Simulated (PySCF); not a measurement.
A PySCF script (with the pyscf-properties extension) for the NMR shieldings of SMILES C(C)[O][Al]1[CH2]CC[CH2]1, C₆H₁₃AlO, on a PBE0-D3(BJ)/def2-SVP geometry:

```python
import basis_set_exchange as bse
import numpy as np
from pyscf import gto, dft
from pyscf.prop import nmr

atoms = """
C     3.105600    0.938265   -0.252360
C     2.922583   -0.207702    0.724333
O     1.659043   -0.782895    0.663285
Al    0.018872   -0.480770    0.358671
C    -1.466263   -1.754984    0.281073
C    -2.648829   -0.765863    0.292957
C    -2.318728    0.518638   -0.492841
C    -1.003786    1.156193   -0.002672
H     2.390739    1.751490   -0.047062
H     2.945194    0.596372   -1.287434
H     4.122371    1.355564   -0.185965
H     3.678410   -0.989208    0.522110
H     3.121726    0.151146    1.752710
H    -1.442233   -2.313793   -0.673278
H    -1.532337   -2.511040    1.078125
H    -3.574846   -1.218039   -0.102398
H    -2.873766   -0.482439    1.338120
H    -2.214702    0.250486   -1.561066
H    -3.169050    1.220683   -0.440940
H    -1.177041    1.709238    0.940182
H    -0.589314    1.884488   -0.716556
"""
names = dict.fromkeys(["C", "O", "Al", "H"], "pcSseg-1")
basis = {el: gto.basis.parse(bse.get_basis(n, elements=[el], fmt="nwchem")) for el, n in names.items()}
mol = gto.M(atom=atoms, basis=basis, charge=0, verbose=0)
mf = dft.RKS(mol, xc="PBE0")
mf.grids.level = 2
mf.grids.alignment = dft.numint.BLKSIZE   # the property module wants whole blocks of grid points
mf.conv_tol = 1e-9
mf.kernel()

calc = nmr.RKS(mf)   # GIAO
C = mf.mo_coeff
Co = C[:, mf.mo_occ > 0]
resp = mf.gen_response(singlet=True, hermi=2)
def vind(x):   # induced exchange potential for any number of trial vectors
    d = np.einsum("pi,xij,qj->xpq", C, 2 * x.reshape(-1, C.shape[1], Co.shape[1]), Co, optimize=True)
    return np.einsum("xpq,pi,qj->xij", resp(d - d.transpose(0, 2, 1)), C, Co, optimize=True).ravel()
mo1, _ = nmr.rhf.solve_mo1(calc, with_cphf=vind)
sigma = calc.kernel(mo1)
for i, s in enumerate(sigma):   # ppm
    print("%2d %-2s %9.2f" % (i, mol.atom_pure_symbol(i), np.trace(s) / 3))
```

Q: Give the expected output.

A: 
```
 0 C     160.57
 1 C     121.56
 2 O     239.30
 3 Al    351.08
 4 C     181.94
 5 C     156.30
 6 C     155.40
 7 C     179.64
 8 H      29.82
 9 H      29.98
10 H      30.12
11 H      27.22
12 H      27.10
13 H      31.55
14 H      31.10
15 H      29.23
16 H      30.45
17 H      30.41
18 H      29.19
19 H      31.56
20 H      31.18
```

These numbers come from an equivalent density-fitted implementation of the same equations, which agrees with the script to about 0.01 ppm for H and up to a few tenths of a ppm for heavy atoms, so last digits may differ.

Q: Turn these shieldings into chemical shifts. Scale: ¹³C (σ = 184.41 ppm), ¹H (σ = 31.27 ppm) vs TMS; ¹⁷O (σ = 334.56 ppm) vs H2O; AlH4- for ²⁷Al (σ = 489.28 ppm) (reference shieldings calculated alike).

A: Averaging equivalent atoms: C 1: 62.8; C 5/6: 28.6; C 0: 23.8; C 4/7: 3.6; O 2: 95.3; Al 3: 138.2; H 11/12: 4.11; H 15/16/17/18: 1.45; H 8/9/10: 1.29; H 13/14/19/20: -0.08 ppm. Experimental scales use liquid or dissolved standards, which lie at an offset from isolated H2O (liquid H2O: subtract about 36 ppm).

Size and cost of the density-fitted run: 208 basis functions, 68 s wall time on 1 thread of an Arm Neoverse N1, shared host; peak memory 0.9 GiB.
